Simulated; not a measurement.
`C=N[SiH](N)Cl` + `B[Si](C)(F)[SiH3]` → `C=N[SiH]([SiH3])Cl` + `B[Si](C)(N)F`  (redistribution)

Calculated with an electronic-structure code (gas phase, PBE0-D4/def2-TZVP geometries, no zero-point term in ΔE). CCSD(T)/CBS is the MP2 limit (def2-TZVPP, def2-QZVPP) plus CCSD(T) − MP2 in def2-TZVPP, frozen cores. DFT in def2-TZVPP. One conformer a species, not always the lowest.

(1) Is it downhill or uphill in electronic energy at CCSD(T)/CBS, and by how much? (An estimate is asked.)

(2) What do these levels give: PBE-D4, ωB97M-V, PBE, r2SCAN, PBE0, HF/def2-TZVPP, CCSD(T)/def2-TZVPP, HF/def2-QZVPP, MP2/def2-QZVPP, SCS-MP2/def2-QZVPP, MP2/CBS(def2), CCSD/CBS(def2)? (Best estimate.)

Largest T1 diagnostic among the species: 0.013.

Answers

(1) The calculation gave: Downhill: ΔE = -2.2 kcal/mol.

(2) Computed: PBE-D4 -1.8, ωB97M-V -2.1, PBE -1.8, r2SCAN -1.5, PBE0 -1.8, HF/def2-TZVPP -2.7, CCSD(T)/def2-TZVPP -2.2, HF/def2-QZVPP -2.7, MP2/def2-QZVPP -2.3, SCS-MP2/def2-QZVPP -2.5, MP2/CBS(def2) -2.3, CCSD/CBS(def2) -2.3 kcal/mol.

Wall-clock times of runs on species here (10 to 13 atoms): PBE-D4/def2-TZVPP single point (4 runs), 2.3 to 3 s each; CCSD(T)/def2-TZVPP single point (4 runs), 2.1 to 3.9 min each. They ran on 4 threads of Arm Neoverse V1 or Arm Neoverse V2. The hosts were shared, so the times are rough. The program was a development build.
